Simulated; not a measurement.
Results of a calculation; reference values are marked as such.
No59+, 43 electrons, occupied as [Kr] 4d7 (the NIST ground configuration).

Code: a radial shooting solver on a logarithmic mesh with Libxc functionals. Model: non-relativistic Kohn-Sham, LDA (Slater exchange, Perdew-Wang correlation), spin-unpolarised, spherical densities, point nucleus; relativity is left out, which matters for an element this heavy.

Energy parts (eV):
part                       energy
total                  -818639.79
kinetic                 818521.63
electron-nucleus      -1786306.89
Hartree                 159109.51
exchange-correlation     -9964.04

Orbitals (lengths in bohr, moments of r in powers of bohr; r(90%) holds 90 % of the orbital's charge):
| orbital | occ. | eigenvalue (eV) | r(90%) | <r^4> | <r> |
|---|---|---|---|---|---|
| 1s | 2 | -127646.5 | 0.0263 | 2.164e-07 | 0.01482 |
| 2s | 2 | -25274.18 | 0.0944 | 0.00003317 | 0.06175 |
| 2p | 6 | -24640.88 | 0.0837 | 0.00002043 | 0.05200 |
| 3s | 2 | -8866.477 | 0.218 | 0.0009685 | 0.1505 |
| 3p | 6 | -8561.394 | 0.210 | 0.0008260 | 0.1422 |
| 3d | 10 | -7997.576 | 0.188 | 0.0005093 | 0.1226 |
| 4s | 2 | -4247.167 | 0.412 | 0.01274 | 0.2930 |
| 4p | 6 | -4104.034 | 0.409 | 0.01224 | 0.2879 |
| 4d | 7 | -3847.149 | 0.398 | 0.01073 | 0.2745 |

The highest occupied level is 4d at -3847.1 eV. The electron density at the nucleus is 7.68e+05 e/bohr^3. For comparison, the ionisation energy in NIST's Atomic Spectra Database is 3878 eV (theoretical). In exact Kohn-Sham theory the highest level is minus the ionisation energy, but local and semilocal functionals leave it too shallow, through self-interaction and a potential that decays too fast; potentials with the right tail come closer.

Beside tabulated values, note that spin-unpolarised runs miss the spin-polarisation part of the exchange energy of open shells.

The run behind this took 0.06 s (wall time) on one thread (processor not recorded).
